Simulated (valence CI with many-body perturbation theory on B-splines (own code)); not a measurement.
Th⁸⁵⁺: E2, E3, M1, M2 decay

Level of theory: configuration interaction combined with many-body perturbation theory (CI+MBPT): three valence electrons over a frozen Dirac-Fock core [He], radial functions for each j: 11 s, 11 p, 10 d, 8 f, 5 g, 2 h, with the one-electron correlation potential Σ1, the two-electron term Σ2, the three-electron term Σ3, Breit, model QED; selected CI, second order for the rest, scaled by the run's own slope (own B-spline code, finite nucleus).

No measured spectrum was set against this ion. As an estimate, large intervals hold to a few tenths of a per cent, small ones and those within an open d or f shell to about a per cent.

Lines 1 to 50 of 84 in falling wavelength, among levels below 214470 × 10³ cm⁻¹, chosen from the decays that carry over 1 % of a level's rate. Wavelengths and rates use the calculated energies. Electric multipoles are in the length gauge, E1 and E2 with the static RPA response of the core. S is in atomic units (e²a₀⁴ for E2 and M2, e²a₀⁶ for E3), for M1 in squared Bohr magnetons. Weak lines are less certain than strong ones. Lines between different terms over intervals too small for the method are left out, as are lines whose strength nearly cancels. The highest levels of a list are the least certain.

Levels are named by their leading jj configuration (3d3/2^4 stands for four electrons in 3d with j = 3/2), which in mixed levels can hold well under half, so a name can repeat and another be missing. Letters in brackets count levels of one name in rising energy.

| λ vac (Å) | Upper | Lower | Type | A (s⁻¹) | S (a.u.) |
| --- | --- | --- | --- | --- | --- |
| 3.485 | (2s 2p1/2 2p3/2) J=3/2 [a] | (2s 2p1/2^2) J=1/2 | M1 | 2.37e+11 | 1.48e+00 |
| 3.443 | (2s 2p1/2 2p3/2) J=5/2 | (2s 2p1/2^2) J=1/2 | E2 | 3.41e+09 | 8.83e-06 |
| 3.413 | (2s 2p3/2 3d5/2) J=9/2 | (2s 2p1/2 3d5/2) J=7/2 | M1 | 2.14e+11 | 3.16e+00 |
| 3.378 | (2s^2 2p3/2) J=3/2 | (2s^2 2p1/2) J=1/2 | M1 | 2.10e+11 | 1.20e+00 |
| 3.108 | (2s 2p1/2 2p3/2) J=5/2 | (2s^2 2p1/2) J=1/2 | M2 | 6.02e+08 | 9.36e-07 |
| 1.702 | (2s 2p1/2 5g9/2) J=9/2 [b] | (2s 2p1/2 3d5/2) J=5/2 [b] | E2 | 3.71e+12 | 4.73e-04 |
| 1.701 | (2s 2p1/2 5g9/2) J=7/2 | (2s 2p1/2 3d5/2) J=3/2 | E2 | 3.43e+12 | 3.49e-04 |
| 1.700 | (2s 2p1/2 5g9/2) J=9/2 [a] | (2s 2p1/2 3d5/2) J=5/2 [a] | E2 | 4.25e+12 | 5.39e-04 |
| 1.699 | (2s^2 5g9/2) J=9/2 | (2s^2 3d5/2) J=5/2 | E2 | 4.28e+12 | 5.40e-04 |
| 1.698 | (2s 2p1/2 5g9/2) J=11/2 | (2s 2p1/2 3d5/2) J=7/2 | E2 | 4.51e+12 | 6.83e-04 |
| 1.645 | (2s 2p1/2 5g7/2) J=5/2 | (2s 2p1/2 3d3/2) J=1/2 | E2 | 2.80e+12 | 1.80e-04 |
| 1.644 | (2s 2p1/2 5g7/2) J=7/2 [b] | (2s 2p1/2 3d3/2) J=3/2 [b] | E2 | 2.87e+12 | 2.47e-04 |
| 1.642 | (2p1/2^2 5g7/2) J=7/2 | (2p1/2^2 3d3/2) J=3/2 | E2 | 4.21e+12 | 3.59e-04 |
| 1.641 | (2s^2 5g7/2) J=7/2 | (2s^2 3d3/2) J=3/2 | E2 | 4.19e+12 | 3.56e-04 |
| 1.640 | (2s 2p1/2 5g7/2) J=7/2 [a] | (2s 2p1/2 3d3/2) J=3/2 [a] | E2 | 3.79e+12 | 3.21e-04 |
| 1.640 | (2s 2p1/2 5g7/2) J=9/2 | (2s 2p1/2 3d3/2) J=5/2 | E2 | 4.16e+12 | 4.40e-04 |
| 0.9193 | (2s 2p1/2 3p1/2) J=1/2 [a] | (2s 2p1/2 2p3/2) J=3/2 [a] | E2 | 7.66e+12 | 8.98e-06 |
| 0.9174 | (2s 2p3/2 3p1/2) J=3/2 [a] | (2s 2p3/2^2) J=5/2 | E2 | 4.67e+12 | 1.08e-05 |
| 0.9169 | (2s^2 3p1/2) J=1/2 | (2s^2 2p3/2) J=3/2 | E2 | 9.76e+12 | 1.13e-05 |
| 0.9169 | (2s^2 3p1/2) J=1/2 | (2s^2 2p3/2) J=3/2 | M1 | 4.91e+11 | 2.81e-02 |
| 0.8596 | (2s 2p3/2 3p3/2) J=7/2 | (2s 2p3/2^2) J=3/2 | E2 | 3.67e+11 | 1.23e-06 |
| 0.8510 | (2s 2p3/2 3p3/2) J=7/2 | (2s 2p3/2^2) J=5/2 | E2 | 3.61e+12 | 1.15e-05 |
| 0.8504 | (2s 2p1/2 3p3/2) J=5/2 | (2s 2p1/2 2p3/2) J=5/2 | E2 | 2.70e+12 | 6.44e-06 |
| 0.8501 | (2s 2p3/2 3p3/2) J=1/2 [b] | (2s 2p3/2^2) J=3/2 | E2 | 6.32e+12 | 5.01e-06 |
| 0.8498 | (2s 2p1/2 3p3/2) J=3/2 [a] | (2s 2p1/2 2p3/2) J=3/2 [a] | E2 | 3.75e+12 | 5.93e-06 |
| 0.8489 | (2s^2 3p3/2) J=3/2 | (2s^2 2p3/2) J=3/2 | E2 | 5.11e+12 | 8.05e-06 |
| 0.8418 | (2s 2p3/2 3p3/2) J=1/2 [b] | (2s 2p3/2^2) J=5/2 | E2 | 1.92e+12 | 1.45e-06 |
| 0.8318 | (2s 2p3/2 3d5/2) J=9/2 | (2s 2p3/2^2) J=5/2 | M2 | 4.25e+11 | 1.51e-06 |
| 0.8318 | (2s 2p3/2 3d5/2) J=9/2 | (2s 2p3/2^2) J=5/2 | E3 | 2.73e+10 | 2.39e-07 |
| 0.6819 | (2s 2p1/2 3p3/2) J=5/2 | (2s 2p1/2^2) J=1/2 | E2 | 4.33e+12 | 3.42e-06 |
| 0.6807 | (2s 2p3/2 3p3/2) J=7/2 | (2s 2p1/2 2p3/2) J=5/2 | E2 | 2.52e+12 | 2.63e-06 |
| 0.6807 | (2s 2p3/2 3p3/2) J=7/2 | (2s 2p1/2 2p3/2) J=5/2 | M1 | 2.30e+11 | 2.15e-02 |
| 0.6791 | (2s 2p3/2 3p3/2) J=7/2 | (2s 2p1/2 2p3/2) J=3/2 [a] | E2 | 4.22e+12 | 4.35e-06 |
| 0.6785 | (2s 2p3/2 3p3/2) J=1/2 [b] | (2s 2p1/2 2p3/2) J=3/2 [b] | E2 | 5.84e+12 | 1.50e-06 |
| 0.6784 | (2s^2 3p3/2) J=3/2 | (2s^2 2p1/2) J=1/2 | E2 | 6.56e+12 | 3.36e-06 |
| 0.6684 | (2s 2p3/2 3d5/2) J=9/2 | (2s 2p1/2 2p3/2) J=5/2 | M2 | 2.26e+11 | 2.69e-07 |
| 0.6684 | (2s 2p3/2 3d5/2) J=9/2 | (2s 2p1/2 2p3/2) J=5/2 | E3 | 3.11e+10 | 5.90e-08 |
| 0.6673 | (2p1/2 2p3/2 3d3/2) J=5/2 [a] | (2s 2p1/2 2p3/2) J=1/2 | E2 | 1.20e+13 | 8.53e-06 |
| 0.6668 | (2s 2p3/2 3d5/2) J=9/2 | (2s 2p1/2 2p3/2) J=3/2 [a] | E3 | 6.53e+10 | 1.22e-07 |
| 0.6667 | (2p1/2 2p3/2 3d3/2) J=7/2 | (2s 2p1/2 2p3/2) J=3/2 [b] | E2 | 1.97e+13 | 1.86e-05 |
| 0.6655 | (2s 2p1/2 3d3/2) J=5/2 | (2s^2 2p1/2) J=1/2 | E2 | 2.82e+13 | 1.97e-05 |
| 0.6648 | (2p1/2^2 3d3/2) J=3/2 | (2s 2p1/2^2) J=1/2 | E2 | 3.97e+13 | 1.84e-05 |
| 0.6637 | (2p1/2 2p3/2 3d3/2) J=5/2 [a] | (2s 2p1/2 2p3/2) J=5/2 | E2 | 9.67e+12 | 6.67e-06 |
| 0.6631 | (2p1/2 2p3/2 3d3/2) J=7/2 | (2s 2p1/2 2p3/2) J=5/2 | E2 | 1.66e+13 | 1.52e-05 |
| 0.6625 | (2p3/2^2 3d3/2) J=3/2 [b] | (2s 2p3/2^2) J=1/2 | E2 | 3.89e+13 | 1.77e-05 |
| 0.6621 | (2p1/2 2p3/2 3d3/2) J=5/2 [a] | (2s 2p1/2 2p3/2) J=3/2 [a] | E2 | 1.68e+13 | 1.15e-05 |
| 0.6621 | (2p1/2 2p3/2 3d3/2) J=3/2 [a] | (2s 2p1/2 2p3/2) J=3/2 [a] | E2 | 2.85e+13 | 1.29e-05 |
| 0.6617 | (2p1/2 2p3/2 3d3/2) J=1/2 [a] | (2s 2p1/2 2p3/2) J=3/2 [a] | E2 | 3.62e+13 | 8.21e-06 |
| 0.6616 | (2p1/2 2p3/2 3d3/2) J=7/2 | (2s 2p1/2 2p3/2) J=3/2 [a] | E2 | 3.56e+12 | 3.22e-06 |
| 0.6555 | (2s 2p3/2 3d5/2) J=3/2 [a] | (2s^2 2p3/2) J=3/2 | E2 | 4.37e+13 | 1.89e-05 |

The calculation behind this took 94 s of wall time on one thread of Arm Neoverse V1. The host was shared with other jobs.
